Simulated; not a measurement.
Two structures of CH9NSSi, closed shell, reached by relaxing down either side of one saddle point (PBE0-D4/def2-TZVP). Energies are electronic, without zero-point energy. Computed with an electronic-structure code (basis: def2-TZVPP and def2-QZVPP); correlated methods freeze the cores. Extrapolation: Hartree–Fock as exp(−7.88 √X), correlation as X^−2.97. First:

Si1  (-1.337, -0.093, 0.989)
N2  (-0.528, 0.246, -0.500)
C3  (0.098, -0.812, -1.275)
H4  (-1.842, 1.197, 1.521)
H5  (-0.346, -0.702, 1.915)
H6  (-2.480, -1.046, 0.870)
H7  (1.290, 1.211, 0.140)
S8  (2.530, 1.655, 0.463)
H9  (-0.942, 0.962, -1.079)
H10  (-0.615, -1.409, -1.856)
H11  (0.626, -1.491, -0.600)
H12  (0.843, -0.400, -1.959)
H13  (2.703, 0.683, 1.372)
(Å)

Second:

Si1  (-0.507, 0.138, 1.633)
N2  (-0.245, 0.536, -1.016)
C3  (0.181, -0.647, -1.750)
H4  (-1.309, 1.357, 1.367)
H5  (-0.614, -0.105, 3.106)
H6  (-1.088, -1.063, 0.984)
H7  (0.346, 1.330, -1.230)
S8  (1.601, 0.388, 1.326)
H9  (-1.192, 0.795, -1.262)
H10  (-0.448, -1.492, -1.462)
H11  (1.205, -0.893, -1.468)
H12  (0.136, -0.541, -2.841)
H13  (1.934, 0.196, 2.613)
(Å)

(1) Which bonds change from the first to the second?

(2) Give the saddle point's structure and its height above each. (An estimate is asked for; the value comes from the calculation.)

No T1 diagnostic of these runs exceeds 0.011.

## Answers

(1) CH₇NSi ([CH3][NH][SiH3]) + H₂S → SiH₄S ([SiH3][SH]) + CH₅N ([CH3][NH2]); bonds formed: Si1–S8, N2–H7; bonds broken: Si1–N2, H7–S8.

(2) By the calculation: 17.35 kcal/mol above the first and 21.92 kcal/mol above the second (CCSD(T) at an estimated basis limit (MP2 extrapolated from triple and quadruple zeta, plus CCSD(T) − MP2 in triple zeta)).
Si1  (-0.956, 0.110, 1.078)
N2  (-0.255, 0.370, -0.609)
C3  (0.201, -0.848, -1.292)
H4  (-1.355, 1.387, 1.692)
H5  (-0.170, -0.876, 1.836)
H6  (-2.226, -0.587, 0.677)
H7  (0.625, 0.982, -0.243)
S8  (1.618, 1.544, 1.218)
H9  (-0.878, 0.915, -1.199)
H10  (-0.610, -1.570, -1.391)
H11  (1.004, -1.287, -0.699)
H12  (0.592, -0.601, -2.279)
H13  (2.412, 0.460, 1.211)
(Å)

Labels in which every atom is bracketed show which atoms are joined, not bond orders.

For scale, one of the runs: CCSD(T)/def2-TZVPP, 272 basis functions, launched by `dft run in.yaml --threads 8 --pin off --events-out ev --progress --plain --max-ram 19148MiB`. Time: 22 s of wall clock on 8 CPU threads of an Intel Xeon 6975P-C; the host was shared. Peak host memory: 7.5 GiB.
